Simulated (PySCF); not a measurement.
Isomers of C6H7FSi, mass 126.030 u with the commonest isotopes. The calculation used CAM-B3LYP/def2-SVPD in PySCF (dipole) on a GFN2-xTB geometry, gas phase. One conformer each, none proved a minimum here; rigid rotors.

Question: Order these by rotational constant A, largest first.
A. `[F:1][CH2:2][SiH2:3][C:4]#[C:5][C:6]1=[CH:7][CH2:8]1` with F1–C2–Si3–C4 178°
B. `[CH:1]#[C:2][Si@@H:3]1[C@@H:4]([F:5])[C@@H:6]1[CH:7]=[CH2:8]` with C4–C6–C7–C8 151°
C. `FCC#CC1=CC[SiH2]1`

Answer: A (6449 MHz), C (4986 MHz), B (1825 MHz).

Question: Order these by rotational constant C, largest first.
A. `[CH:1]#[C:2][Si@@H:3]1[C@@H:4]([F:5])[C@@H:6]1[CH:7]=[CH2:8]` with C4–C6–C7–C8 151°
B. `FCC#CC1=CC[SiH2]1`
C. `[F:1][CH2:2][SiH2:3][C:4]#[C:5][C:6]1=[CH:7][CH2:8]1` with F1–C2–Si3–C4 178°

Answer: A (874.9 MHz), B (582.2 MHz), C (488.7 MHz).

Question: Order these by radius of gyration √(Σ m r²/M), largest first.
A. `[F:1][CH2:2][SiH2:3][C:4]#[C:5][C:6]1=[CH:7][CH2:8]1` with F1–C2–Si3–C4 178°
B. `[CH:1]#[C:2][Si@@H:3]1[C@@H:4]([F:5])[C@@H:6]1[CH:7]=[CH2:8]` with C4–C6–C7–C8 151°
C. `C1(=CC[SiH2]1)C#CCF`

Answer: A (2.898 Å), C (2.634 Å), B (2.207 Å).

```tsv
SMILES	point group	Ia (u·Å²)	Ib (u·Å²)	Ic (u·Å²)	κ	μa (D)	μb (D)	μc (D)
FCC#CC1=CC[SiH2]1	Cs	101.37	778.94	867.98	-0.97	1.76	1.54	0.00
FC[SiH2]C#CC1=CC1	C1	78.37	1004.12	1034.23	-1.00	2.43	0.33	0.33
C#C[Si@@H]1[C@@H](F)[C@@H]1C=C	C1	276.94	372.77	577.64	0.01	1.88	1.35	0.19
```

Time and hardware: 3 timed runs behind this (TDDFT CAM-B3LYP/def2-SVPD; inputs of 15 atoms) needed 91 s to 1.8 min of wall time each, on one thread of Arm Neoverse N1. The hosts were shared with other jobs, which can slow a run.
